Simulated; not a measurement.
System: C$_{2}$Si in its linear Si–C–C form (the observed ground-state structure is a T-shaped ring), charge 0, multiplicity 1. 
Structure (B3LYP-D3(BJ)/def2-TZVP minimum search):
```xyz
3

Si     0.0000     0.0000    -1.0755
C      0.0000     0.0000     0.6164
C      0.0000     0.0000     1.8931
```
Charge 0, spin multiplicity 1.

Problem. Give the harmonic wavenumbers at B3LYP-D3(BJ)/def2-TZVP (finite differences of forces, unscaled).

Solution. 23, 23, 799, 1932 cm⁻¹. Zero-point energy 4.0 kcal/mol.
